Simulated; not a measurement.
```yaml
crystal:
  periodic: [false, false, false]
  atoms:
    - {symbol: B, position_ang: [-0.083340, 0.711953, 1.200822]}
    - {symbol: O, position_ang: [-0.678878, -0.026295, 0.230771]}
    - {symbol: C, position_ang: [0.051520, -0.609581, -0.767519]}
    - {symbol: F, position_ang: [-0.308223, -1.896217, -0.860077]}
    - {symbol: Br, position_ang: [-0.321051, 0.267505, -2.467701]}
    - {symbol: H, position_ang: [1.106977, 0.849531, 1.189969]}
    - {symbol: H, position_ang: [-0.803192, 1.182543, 2.023938]}
    - {symbol: H, position_ang: [1.128389, -0.536537, -0.605904]}
basis:
  gaussian: {orbitals: STO-3G}
magnetization: {spin_polarized: true, initial_magnetization: 1}
hamiltonian: {xc: {name: PBE}, dispersion: d3bjatm}
```

```sh
$ dft run in.yaml --threads 4 --pin off --events-out ev --progress --plain --max-ram 10444MiB
```

Output, abridged:

```
Error: a molecule whose nuclei and cores have a total charge of 66 cannot have a net charge of 0 together with 1 unpaired electrons
```

In this input the number of unpaired electrons doesn't fit the electron count. The program refused the input.
